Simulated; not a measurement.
Question: Charge is removed step by step from the 2p level of Db3+, starting from [Rn] 5f14 6d2. Calculated with a radial shooting solver on a logarithmic mesh with Libxc functionals: non-relativistic Kohn-Sham, r2SCAN, spin-unpolarised, spherical densities, point nucleus; meta-GGA in the generalised Kohn-Sham scheme; relativity is left out, which matters for an element this heavy. At the starting occupation the eigenvalue is -22958 eV. Estimate the energy to remove one whole electron from this level, the eigenvalue at the end, and how far E(n) bends from a straight line.

Answer: Delta-SCF 23127 eV; final eigenvalue -23296 eV; the deviation from the straight line is -42.320 eV at 0.5 electron removed, the largest on the grid computed. Slater's transition state (half an electron removed) gives 23127 eV. Integrating minus the eigenvalue over the occupation (Janak's theorem) gives 23127 eV. The mean slope of the eigenvalue, de/dn, is 339 eV per electron.

Run times: 5 timed runs behind this took 0.09 to 0.11 s of wall time each (median 0.11 s), on one thread (processor not recorded).
